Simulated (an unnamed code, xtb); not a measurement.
Redistribution: CHClF2 + CH2ClI → CHF2I + CH2Cl2

Species: CHClF2 (difluorochloromethane) `FC(F)Cl`, singlet; CH2ClI `ClCI`, singlet; CHF2I (difluoroiodomethane) `FC(F)I`, singlet; CH2Cl2 (dichloromethane) `ClCCl`, singlet. The partners trade Cl for I; both sit on C, so the bond types are kept.

Shapes, held fixed at every level: PBE0-D4/def2-TZVP. Programs: unnamed code, xtb 6.7.1. The zero-point and thermal change to 298 K, harmonic and unscaled (PBE0-D4/def2-TZVP), is +0.2 kJ/mol.

| level | kind | ΔH(298 K) (kJ/mol) | less CCSD(T)/def2-TZVPP |
| --- | --- | --- | --- |
| GFN2-xTB | semi-empirical | +4.3 | -16.4 |
| BHLYP-D4/def2-TZVPP | global hybrid | +19.1 | -1.6 |
| PBE0-D4/def2-TZVPP | global hybrid | +17.4 | -3.3 |
| r2SCAN0-D4/def2-TZVPP | global hybrid | +18.5 | -2.2 |
| wB97X-V/def2-TZVPP | range-separated hybrid | +18.0 | -2.7 |
| MP2/def2-SVP | perturbation theory | +29.1 | +8.4 |
| CCSD(T)/def2-SVP | coupled cluster or CI | +26.5 | +5.8 |
| CCSD/def2-TZVPP | coupled cluster or CI | +21.0 | +0.3 |
| CCSD(T)/def2-TZVPP | coupled cluster or CI | +20.7 | 0.0 |

The highest level, CCSD(T)/def2-TZVPP, gives ΔH(298 K) = +20.7 kJ/mol; the levels span +4.3 to +29.1. The column of differences is taken from that level and isn't an error. No measured value is set beside it here. For atoms past krypton def2 sets carry core potentials with scalar relativity. Outer-core shells of I are correlated, in sets that cover them unevenly.

Cost: 47 timed runs behind this, on 1 to 4 threads of various AMD EPYC, Arm Neoverse and Intel Xeon processors (where recorded). For example: PBE0-D4/def2-TZVP vibrational analysis in the unnamed code (4 runs, 5 atoms), 12 to 48 s each on 2 to 4 threads. Some hosts were shared, so the times are rough. The unnamed code was a development build.
